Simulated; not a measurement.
Gas-phase electronic energies from the program, PBE0-D4/def2-TZVP geometries. CCSD(T)/CBS adds triple-zeta CCSD(T) − MP2 to the extrapolated MP2 energy (def2 sets, frozen cores). Functionals use def2-TZVPP. For Br outer-core shells are correlated without core-valence functions, which leaves a few kJ/mol of doubt a bond. Scalar relativity is left out up to krypton. Each species was taken in one conformer, which may not be the lowest.

Consider the substitution at a C–C bond: `COCC(F)(F)F` + HBr → `FC(F)(F)Br` + `COC`.

`COCC(F)(F)F`:

Cartesian coordinates in Å:
```
C -1.153 -0.921 -0.895
O 0.150 -1.072 -0.374
C 0.856 0.110 -0.197
C 0.574 0.795 1.129
F 1.367 1.869 1.258
F -0.694 1.220 1.228
F 0.805 -0.010 2.166
H -1.837 -0.461 -0.176
H -1.509 -1.922 -1.135
H -1.141 -0.318 -1.812
H 1.922 -0.131 -0.201
H 0.660 0.841 -0.993
```

HBr:

```xyz
2

Br   -0.112    0.687    0.140
H     0.112   -0.687   -0.140
```

`FC(F)(F)Br`:

Z-matrix (Å, degrees):
```
C
F 1 1.321
F 1 1.321 2 108.8
Br 1 1.931 2 110.1 3 -120.8
F 1 1.321 2 108.8 3 118.4
```

`COC`:

```xyz
9

C    -0.821   -0.725    0.388
O    -0.563    0.298   -0.532
C     0.755    0.760   -0.450
H    -0.171   -1.596    0.216
H    -1.860   -1.029    0.263
H    -0.671   -0.384    1.423
H     1.477   -0.042   -0.662
H     0.876    1.550   -1.191
H     0.978    1.168    0.546
```

| species | revPBE-D4 energy (Eh) |
| --- | --- |
| `COCC(F)(F)F` | -492.14843 |
| HBr | -2574.53963 |
| `FC(F)(F)Br` | -2911.62001 |
| `COC` | -155.05179 |

Question: Work out ΔE.

Answer: ΔE = (-2911.62001) + (-155.05179) − (-492.14843) − (-2574.53963) = 0.01626 Eh = +42.7 kJ/mol. CCSD(T)/CBS gives +61.5 kJ/mol.

Question: What do rigid-rotor, harmonic-oscillator terms from PBE0-D4/def2-TZVP frequencies (298.15 K, 1 bar) make of the CCSD(T)/CBS value? (Best estimate.)

Answer: the program gave: ΔZPE = +6.3 kJ/mol, ΔH = +65.8 kJ/mol, ΔS = 6 J/(mol·K), ΔG = +63.8 kJ/mol. Modes under 50 cm⁻¹ make the entropy rough.

Largest T1 diagnostic among the species: 0.011.

From PBE to PBE0 (25 % exact exchange), in def2-TZVPP and without D4, ΔE moves by +9.6 kJ/mol. At CCSD(T), def2-SVP lies +17.5 kJ/mol from the extrapolated value and def2-TZVPP +1.5 kJ/mol. In def2-TZVPP, CCSD(T) changes the Hartree–Fock value by −8.1 kJ/mol (the triples alone add −2.6 kJ/mol) and MP2 changes it by −12.8 kJ/mol.

Wall-clock times of runs on species here (2 to 12 atoms): revPBE-D4/def2-TZVPP single point (4 runs), 0.59 to 2.1 s each; PBE-D4/def2-TZVPP single point (4 runs), 0.55 to 2.6 s each; CCSD(T)/def2-SVP single point (4 runs), 0.45 to 15 s each; PBE0-D4/def2-TZVP relaxation (4 runs), 2.5 to 35 s each; CCSD(T)/def2-TZVPP single point (4 runs), 0.89 s to 8.4 min each; PBE0-D4/def2-TZVP vibrational analysis (4 runs), 3.5 s to 3.3 min each. They ran on 2 to 4 threads of various AMD EPYC and Arm Neoverse processors. The hosts were shared, and the program was a development build.
